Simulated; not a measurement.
Polarisability of the berkelium ion Bk2+, [Rn] 5f9, at imaginary frequency. Method: scalar-relativistic Kohn-Sham, LB94 model potential, spin-polarised, spherical densities, finite nucleus; open shells are filled with parallel spins first (spin-orbit coupling, left out, can overturn this in heavy ions); Fermi nuclear charge, rms radius 5.82 fm (estimated from 0.836 A^(1/3) + 0.57 fm); computed with a radial shooting solver on a logarithmic mesh with Libxc functionals. Response by self-consistent Sternheimer equations with the Hartree and adiabatic LDA kernel, the relativistic mass of each level held fixed and spin-orbit coupling left out.

| w (hartree) | alpha1(iw) (bohr^3) |
|---|---|
| 0.00266 | 11.27 |
| 0.0143 | 11.26 |
| 0.0360 | 11.19 |
| 0.0697 | 10.97 |
| 0.118 | 10.50 |
| 0.186 | 9.761 |
| 0.280 | 8.846 |
| 0.413 | 7.855 |
| 0.605 | 6.760 |
| 0.892 | 5.463 |
| 1.35 | 3.980 |
| 2.12 | 2.512 |
| 3.59 | 1.309 |
| 6.94 | 0.5064 |
| 17.5 | 0.1142 |

Static values: alpha1 = 11.28 bohr^3 (1.671 angstrom^3; uncoupled 28.13). C6 = 81.64, triple-dipole C9 = 578.5 atomic units. One-pole (London) frequency 4 C6 / (3 alpha1^2) = 0.856 hartree, against 0.886 for minus the highest occupied eigenvalue.

The run behind this took 2.2 s of wall time on one thread (processor not recorded).
